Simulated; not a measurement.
Start from `[OH][GeH]1[CH2][O]1` and change one atom or group to get `[F][GeH]1[CH2][O]1`.

PBE0-D4/def2-TZVP geometries, multiplicity 1. Each molecule was computed in one conformer, which needn't be the lowest.

Scalar relativity is left out up to krypton.

```
                                      property  `[OH][GeH]1[CH2][O]1`
             LUMO energy (PBE/def2-TZVPP) / eV                  -1.35
         HOMO–LUMO gap (B3LYP/def2-TZVPP) / eV                   6.26
          HOMO–LUMO gap (PBE0/def2-TZVPP) / eV                   6.78
            HOMO energy (PBE0/def2-TZVPP) / eV                  -7.22
            LUMO energy (PBE0/def2-TZVPP) / eV                  -0.44
zero-point energy (PBE0-D4/def2-TZVP) / kJ/mol                  134.9
```

(1) Give the same properties after the change, and the shifts. (Estimate.)

## Answers

(1) The calculation gave: 
```
                                      property  `[F][GeH]1[CH2][O]1`  shift
             LUMO energy (PBE/def2-TZVPP) / eV                 -1.85  -0.50
         HOMO–LUMO gap (B3LYP/def2-TZVPP) / eV                  6.16  -0.10
          HOMO–LUMO gap (PBE0/def2-TZVPP) / eV                  6.68  -0.10
            HOMO energy (PBE0/def2-TZVPP) / eV                 -7.63  -0.41
            LUMO energy (PBE0/def2-TZVPP) / eV                 -0.95  -0.51
zero-point energy (PBE0-D4/def2-TZVP) / kJ/mol                 105.3  -29.6
```

With PBE0 the HOMO falls by 0.41 eV and the LUMO falls by 0.51 eV, so the gap narrows by about 0.10 eV. PBE moves the HOMO by -0.39 eV and ωB97M-V by -0.40 eV. The zero-point energy changes by -29.6 kJ/mol with -3 modes.

B3LYP here is the variant with VWN-RPA as its local correlation; programs differ in this.

Positive LUMOs are unbound, so they and the gaps depend on the basis.

Wall times of runs on species here (7 to 8 atoms): PBE0-D4/def2-TZVPP single point (2 runs), 3.1 to 3.9 s each; B97M-V/def2-TZVPP single point (2 runs), 9.5 to 14 s each; wB97M-V/def2-TZVPP single point (2 runs), 11 to 13 s each; PBE0-D4/def2-TZVP relaxation (2 runs), 32 to 68 s each; PBE0-D4/def2-TZVP vibrational analysis (2 runs), 1.8 to 2.4 min each. They ran on 2 threads of Arm Neoverse V1 or Arm Neoverse V2. The hosts were shared with other jobs. The program was a development build.
